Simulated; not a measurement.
Two structures of CH₃F₃OSi, singlet, reached by relaxing down either side of one saddle point (PBE0-D4/def2-TZVP). Energies are electronic, without zero-point energy. Basis: def2-TZVPP and def2-QZVPP; cores frozen in the correlated methods. Extrapolation: Hartree–Fock as exp(−7.88 √X), correlation as X^−2.97. First:

```xyz
9
angstrom
Si -1.2693 -0.2174 0.1859
F -1.3455 0.3123 1.6656
O -0.0388 0.4080 -0.6163
C 1.3359 0.2933 -0.2925
H 1.5433 0.7251 0.6898
F -1.1869 -1.7864 0.2717
F -2.5915 0.1755 -0.5552
H 1.6536 -0.7523 -0.3029
H 1.8993 0.8419 -1.0463
```

Second:

Si1  (-0.697, -0.375, -0.396)
F2  (-0.679, 0.627, 2.103)
O3  (0.141, -0.657, -1.755)
C4  (1.007, 0.030, -0.709)
H5  (0.163, 0.963, 2.274)
F6  (-1.199, -1.627, 0.408)
F7  (-1.900, 0.631, -0.493)
H8  (1.834, -0.604, -0.394)
H9  (1.331, 1.014, -1.040)
(Å)

Problem. Which bonds change from the first to the second?

Solution. CH₃F₃OSi ([CH3][O][Si]([F])([F])[F]) → CH₂F₂OSi ([F][Si]1([F])[CH2][O]1) + HF; bonds formed: Si1–C4, F2–H5; bonds broken: Si1–F2, C4–H5.

Problem. Give the saddle point's structure and its height above each. (Judge from chemistry; the value comes from the calculation.)

Solution. Computed: 95.98 kcal/mol above the first and 10.25 kcal/mol above the second (CCSD(T) at an estimated basis limit (MP2 extrapolated from triple and quadruple zeta, plus CCSD(T) − MP2 in triple zeta)).
```tsv
atom	x (Å)	y (Å)	z (Å)
Si1	-0.8040	-0.3008	-0.1279
F2	-0.5347	0.5057	1.6802
O3	0.1379	-0.5258	-1.4239
C4	1.0058	0.1494	-0.4078
H5	0.3263	0.5358	1.0867
F6	-1.3028	-1.6455	0.5040
F7	-2.0166	0.6500	-0.4135
H8	1.8437	-0.4885	-0.1278
H9	1.3445	1.1197	-0.7701
```

T1 diagnostic: at most 0.013. The end structure is not quite a true minimum (one mode of 33i cm⁻¹).

Labels in which every atom is bracketed show which atoms are joined, not bond orders.

For scale, one of the runs: CCSD(T)/def2-TZVPP, 239 basis functions, launched by `dft run in.yaml --threads 8 --pin off --events-out ev --progress --plain --max-ram 19148MiB`. Hardware: 8 CPU threads of a Oxide Virtual Turin-like, shared host. Wall time 87 s; peak host memory 5 GiB.
